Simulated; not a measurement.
`C[CH2][Al]([OH])[Cl]` + H₂O → `O[CH2][Al]([OH])[Cl]` + CH₄  (formal hydrolysis of a C–C bond)

Isolated molecules relaxed with PBE0-D4/def2-TZVP; ΔE leaves out vibrations. CBS: MP2 limit from def2 TZ/QZ plus the TZ coupled-cluster correction, frozen cores. This one scheme is used for every species. DFT in def2-TZVPP. Each species was taken in one conformer, which may not be the lowest.

`C[CH2][Al]([OH])[Cl]`:

```xyz
11

C     0.426   -1.009   -1.285
C     0.122    0.367   -0.695
Al   -0.331    0.407    1.192
O    -0.694    1.873    1.950
Cl   -0.386   -1.353    2.348
H    -0.424   -1.688   -1.186
H     1.269   -1.488   -0.782
H     0.672   -0.946   -2.348
H    -0.705    0.846   -1.235
H     0.973    1.045   -0.836
H    -0.922    1.946    2.876
```

H₂O:

```xyz
3

O    -0.301    0.244    0.032
H     0.460    0.176    0.612
H    -0.159   -0.421   -0.645
```

`O[CH2][Al]([OH])[Cl]`:

Z-matrix (Å, degrees):
```
C
Al 1 1.961
O 1 1.425 2 112.9
H 1 1.101 2 111.5 3 -126.0
H 1 1.095 2 108.9 3 118.3
Cl 2 2.107 1 116.2 3 23.6
O 2 1.684 1 123.2 3 -157.5
H 3 0.960 1 109.1 2 -43.7
H 7 0.956 2 125.1 1 -178.6
```

CH₄:

Z-matrix (Å, degrees):
```
C
H 1 1.090
H 1 1.090 2 109.5
H 1 1.090 2 109.5 3 -120.0
H 1 1.090 2 109.5 3 120.0
```

```tsv
level	ΔE (kJ/mol)
ωB97X-V	54.1
PBE0	55.6
MP2/def2-TZVPP	67.5
MP2/CBS(def2)	71.2
```

Question: What does CCSD(T)/CBS give? (An estimate is asked.)

Answer: the program gave: +64.9 kJ/mol. The listed levels differ from it by -10.8, -9.3, 2.6, 6.3 kJ/mol.

Largest T1 diagnostic among the species: 0.011.

In def2-TZVPP, CCSD(T) changes the Hartree–Fock value by +8.4 kJ/mol (the triples alone add −0.0 kJ/mol) and MP2 changes it by +14.7 kJ/mol. From PBE to PBE0 (25 % exact exchange), in def2-TZVPP and without D4, ΔE moves by +6.0 kJ/mol.

CCSD(T)/CBS has its own doubt, a few kJ/mol and more with outer-core shells, so smaller differences from it don't rank the levels.

Wall-clock times of runs on species here (3 to 11 atoms): PBE0-D4/def2-TZVPP single point (4 runs), 0.2 to 3 s each; PBE0-D4/def2-TZVP vibrational analysis (3 runs), 0.8 s to 2.5 min each; wB97X-V/def2-TZVPP single point (4 runs), 0.5 to 7.5 s each; PBE0-D4/def2-TZVP relaxation (4 runs), 0.8 to 62 s each; CCSD(T)/def2-TZVPP single point (4 runs), 0.3 s to 2.5 min each. They ran on 2 to 4 threads of Arm Neoverse V2 or Intel Xeon Platinum 8488C (where recorded). Some hosts were shared, and the program was a development build.
